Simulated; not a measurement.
Reaction: H5Si2OF (fluoro(silyloxy)silane, SMILES F[SiH2]O[SiH3]) → H3SiO (SMILES [SiH3][O], doublet) + SiH2F (SMILES F[SiH2], doublet) (the O-Si bond breaks)
Each species at its own B3LYP-D3(BJ)/def2-TZVP minimum, one conformer.

Wanted: bond dissociation energy (enthalpy at 298 K, B3LYP-D3(BJ) rigid-rotor harmonic-oscillator terms), in kcal/mol. Radicals and triplets start from unrestricted determinants; spin-orbit coupling is neglected. CBS(X,Y): correlation extrapolated as X^-3, Hartree-Fock from the larger set. A bracket is a step between two methods taken in the basis named. Functionals run without relativity, which enters their misses. Double hybrids freeze cores in their MP2 part. '+ core + X2C': CCSD(T) terms for core correlation (cc-pwCVTZ, 1s frozen past Ne) and scalar relativity (cc-pVTZ-DK).

CCSD(T)/CBS(cc-pV(T+d)Z,cc-pV(Q+d)Z) + [CCSDT(Q) - CCSD(T)]/cc-pV(D+d)Z + core + X2C gives 140.1 kcal/mol.

Task: How far off this value is PBE/def2-TZVPD, in which direction, and which of these levels come nearer: B3LYP/def2-TZVPD, PBE0/def2-TZVPD, wB97M-V/def2-TZVPD, B2PLYP/def2-TZVPD, CCSD(T)/CBS(cc-pV(T+d)Z,cc-pV(Q+d)Z) + core + X2C?

Result: PBE gives 125.2 kcal/mol, 14.9 kcal/mol below it. Differences of the others: B3LYP/def2-TZVPD -12.3; PBE0/def2-TZVPD -11.3; wB97M-V/def2-TZVPD -3.4; B2PLYP/def2-TZVPD -6.0; CCSD(T)/CBS(cc-pV(T+d)Z,cc-pV(Q+d)Z) + core + X2C 0.3 kcal/mol. Nearer than PBE: B3LYP/def2-TZVPD, PBE0/def2-TZVPD, wB97M-V/def2-TZVPD, B2PLYP/def2-TZVPD, CCSD(T)/CBS(cc-pV(T+d)Z,cc-pV(Q+d)Z) + core + X2C.
